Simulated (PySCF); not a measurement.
C2H12OSi3, SMILES O[Si@@H]([SiH3])CC[SiH3]. Atoms are numbered in the order given.

```xyz
18

O     -0.6412     0.0582    -1.5793
Si    -0.8848     0.1687     0.0761
Si    -2.6529    -1.2892     0.5601
C      0.6594    -0.3330     1.0390
C      1.8527     0.6266     0.9528
Si     2.5817     0.9185    -0.7657
H     -0.1133     0.7555    -1.9827
H     -1.2402     1.5778     0.4601
H     -2.9440    -1.2613     2.0293
H     -2.2852    -2.6905     0.1851
H     -3.8950    -0.9027    -0.1766
H      0.3533    -0.4623     2.0937
H      0.9439    -1.3401     0.6855
H      2.6844     0.2629     1.5825
H      1.5842     1.6164     1.3629
H      1.6509     1.7328    -1.6171
H      3.8593     1.6854    -0.6536
H      2.8426    -0.3722    -1.4714
```
Charge 0, spin multiplicity 1.

The structure is a stationary point at PBE0-D3(BJ)/def2-SVP. The structure was generated by enumeration; whether it is a known compound was not checked. The values are those of a single conformer.

Computed with HF/def2-TZVP in PySCF.

ESP charges are fitted to the potential on shells at 1.4 to 2.0 van der Waals radii. Atomic charges (e):

```csv
atom,Löwdin,meta-Löwdin,ESP fit,IAO
O1,-0.18,-0.82,-0.70,-0.86
Si2,0.14,0.91,0.65,1.02
Si3,0.20,0.34,0.11,0.44
C4,-0.40,-0.43,-0.33,-0.54
C5,-0.42,-0.41,-0.19,-0.52
Si6,0.32,0.66,0.36,0.81
H7,0.17,0.35,0.41,0.37
H8,-0.05,-0.17,-0.17,-0.21
H9,-0.05,-0.13,-0.08,-0.16
H10,-0.05,-0.12,-0.05,-0.16
H11,-0.05,-0.12,-0.05,-0.15
H12,0.14,0.10,0.08,0.12
H13,0.14,0.10,0.11,0.12
H14,0.13,0.10,0.08,0.13
H15,0.14,0.10,0.08,0.12
H16,-0.06,-0.17,-0.12,-0.20
H17,-0.05,-0.14,-0.11,-0.17
H18,-0.05,-0.14,-0.09,-0.17
```

### Question
Give the Mayer and Wiberg (Löwdin basis) orders of the bonds. (Estimate from the structure and the level; the computed values follow.)

### Answer

```
bond     Mayer  Wiberg
-------  -----  ------
O1–Si2    1.04    1.57
Si2–Si3   0.97    1.06
Si2–C4    0.95    1.10
C4–C5     0.96    1.27
C5–Si6    0.97    1.15
O1–H7     0.86    1.02
Si2–H8    0.96    0.91
Si3–H9    0.96    0.96
Si3–H10   0.96    0.96
Si3–H11   0.97    0.97
C4–H12    0.96    0.85
C4–H13    0.96    0.85
C5–H14    0.96    0.85
C5–H15    0.96    0.85
Si6–H16   0.96    0.94
Si6–H17   0.98    0.95
Si6–H18   0.97    0.96
```
